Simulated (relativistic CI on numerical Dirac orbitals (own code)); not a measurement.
Radial parameters of At18+

These numbers are calculated, not measured: Dirac-Coulomb-Breit CI, KLI orbitals optimised for each configuration, QED by a radiative potential, unscaled Slater integrals (own radial code, finite nucleus).

Slater integrals F^k, G^k are unscaled and averaged over j, outside the closed core [Kr] 4d10; ζ comes from projecting the Hamiltonian with its Breit term on Σ l·s of the shell.

- 4f14.5s2.5p5: ζ(5p) = 196030 cm⁻¹; <r>(5p) = 0.8133, <r^2>(5p) = 0.7389 (bohr units).
- 4f14.5s2.5p4.5d: F^2(5p,5p) = 130840, ζ(5p) = 196840, F^2(5p,5d) = 120460, G^1(5p,5d) = 149350, G^3(5p,5d) = 95296, ζ(5d) = 19958 cm⁻¹; <r>(5p) = 0.8125, <r^2>(5p) = 0.7374, <r>(5d) = 0.9109, <r^2>(5d) = 0.9303 (bohr units).
- 4f14.5s.5p5.5d: G^1(5s,5p) = 169150, ζ(5p) = 196080, G^2(5s,5d) = 109310, F^2(5p,5d) = 120510, G^1(5p,5d) = 149420, G^3(5p,5d) = 95337, ζ(5d) = 19940 cm⁻¹; <r>(5s) = 0.7449, <r^2>(5s) = 0.6179, <r>(5p) = 0.812, <r^2>(5p) = 0.7366, <r>(5d) = 0.9105, <r^2>(5d) = 0.9294 (bohr units).

In this model ζ of a weakly bound d, f or g electron outside closed shells comes out too small, for d by up to a factor of two or three and at times with the wrong sign; that of an outer p electron is too small as well.

Averages of the first 10 configurations, taken without configuration mixing, which lowers the lowest level and can move excited configurations by several eV; other configurations of the list can lie among them:

```json
{"Configuration": "4f14.5s2.5p5", "Parity": "odd", "States": "6", "Average energy above the lowest level (eV)": "13.0"}
{"Configuration": "4f14.5s.5p6", "Parity": "even", "States": "2", "Average energy above the lowest level (eV)": "95.9"}
{"Configuration": "4f14.5s2.5p4.5d", "Parity": "even", "States": "150", "Average energy above the lowest level (eV)": "109.3"}
{"Configuration": "4f14.5s.5p5.5d", "Parity": "odd", "States": "120", "Average energy above the lowest level (eV)": "189.8"}
{"Configuration": "4f13.5s2.5p6", "Parity": "odd", "States": "14", "Average energy above the lowest level (eV)": "127.1"}
{"Configuration": "4f14.5s2.5p4.5f", "Parity": "odd", "States": "210", "Average energy above the lowest level (eV)": "208.2"}
{"Configuration": "4f14.5s.5p5.5f", "Parity": "even", "States": "168", "Average energy above the lowest level (eV)": "289.2"}
{"Configuration": "4f14.5s2.5p4.5g", "Parity": "even", "States": "270", "Average energy above the lowest level (eV)": "284.2"}
{"Configuration": "4f14.5s2.5p4.6s", "Parity": "even", "States": "30", "Average energy above the lowest level (eV)": "191.9"}
{"Configuration": "4f14.5p6.5d", "Parity": "even", "States": "10", "Average energy above the lowest level (eV)": "276.2"}
```

Run time: the calculation behind this took 2.3 s (wall time) on one thread of Arm Neoverse V1. The host was shared, so the time is rough.
